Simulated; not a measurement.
Reactions of H8N2Si2 (`N[SiH](N)[SiH3]`).

Isolated molecules relaxed with PBE0-D4/def2-TZVP; ΔE leaves out vibrations. CBS: MP2 limit from def2 TZ/QZ plus the TZ coupled-cluster correction, frozen cores. This one scheme is used for every species. Functionals use def2-TZVPP. For Br outer-core shells are correlated without core-valence functions, which leaves a few kJ/mol of doubt a bond. Scalar relativity is left out up to krypton. One conformer a species, not always the lowest.

```tsv
reaction	CCSD(T)/CBS(def2) (eV)
`N[SiH](N)[SiH3]` + `CC(C)=N` → `CC(C)=N[SiH3]` + `N[SiH2]N`	-0.36
`N[SiH](N)[SiH3]` + HBr → `N[SiH]([SiH3])Br` + NH₃	-0.58
`N[SiH](N)[SiH3]` + H₂ → `N[SiH2][SiH3]` + NH₃	0.41
`N[SiH](N)[SiH3]` + `C=CCN` → `C=CCN[SiH3]` + `N[SiH2]N`	-0.61
`N[SiH](N)[SiH3]` + `BSC` → `CSB[SiH3]` + `N[SiH2]N`	?
`N[SiH](N)[SiH3]` + `BN[SiH2]C` → `BN([SiH3])[SiH2]C` + `N[SiH2]N`	-0.53
`N[SiH](N)[SiH3]` + `O[SiH3]` → `N[SiH](N)O[SiH3]` + SiH₄	?
`N[SiH](N)[SiH3]` + HCl → `N[SiH](N)Cl` + SiH₄	-1.34
`N[SiH](N)[SiH3]` + H₂O → `N[SiH](N)O` + SiH₄	-1.31
`N[SiH](N)[SiH3]` + CH₃SH → `CS[SiH](N)[SiH3]` + NH₃	?
```

Question: Fill in the missing values. (Best estimate.)

Answer: Computed: `N[SiH](N)[SiH3]` + `BSC` → `CSB[SiH3]` + `N[SiH2]N`: 0.00 eV; `N[SiH](N)[SiH3]` + `O[SiH3]` → `N[SiH](N)O[SiH3]` + SiH₄: -1.55 eV; `N[SiH](N)[SiH3]` + CH₃SH → `CS[SiH](N)[SiH3]` + NH₃: -0.15 eV.

Largest T1 diagnostic: 0.015, for `CSB[SiH3]`.

Wall-clock times of runs on species here: PBE0-D4/def2-TZVP vibrational analysis (20 runs), 0.15 s to 4.8 min each. They ran on 2 to 4 threads of various AMD EPYC, Arm Neoverse and Intel Xeon processors (where recorded), plus one NVIDIA H100 GPU for one of the runs. Some shared hosts and GPUs; development build.
